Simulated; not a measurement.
Reactions of `[Li][Ag]`.

Isolated molecules relaxed with PBE0-D4/def2-TZVP; ΔE leaves out vibrations. CCSD(T)/CBS is the MP2 limit (def2-TZVPP, def2-QZVPP) plus CCSD(T) − MP2 in def2-TZVPP, frozen cores. This one scheme is used for every species. Functionals use def2-TZVPP. def2 core potentials past Kr. For Ag, Li outer-core shells are correlated without core-valence functions, which leaves a few kJ/mol of doubt a bond. One conformer a species, not always the lowest.

| reaction | r2SCAN-D4 (kJ/mol) | B97M-V (kJ/mol) |
| --- | --- | --- |
| `[Li][Ag]` + `[Li][OH]` → `[Li][O][Li]` + `[AgH]` | 107 | 107 |
| `[Li][Ag]` + `CNC` → `[Li][N](C)C` + `[AgH]` | 122 | 123 |
| `[Li][Ag]` + `C[Si](C)(C)O` → `[Li][O][Si](C)(C)C` + `[AgH]` | -4 | -1 |
| `[Li][Ag]` + H–F → `[F][Ag]` + `[LiH]` | 194 | 167 |

Question: Give the CCSD(T)/CBS values in the same order. (An estimate is asked.)

Answer: Computed: 119, 134, 3, 203 kJ/mol.

Largest T1 diagnostic: 0.028, for `[Li][Ag]`, so its coupled-cluster energy is less sure.

Wall-clock times of runs on species here: MP2/def2-QZVPP single point (4 runs), 6.5 to 13 s each. They ran on 2 threads of AMD EPYC 7R13 (where recorded), plus one NVIDIA H100 GPU for 2 of the runs. Some shared hosts and GPUs; development build.
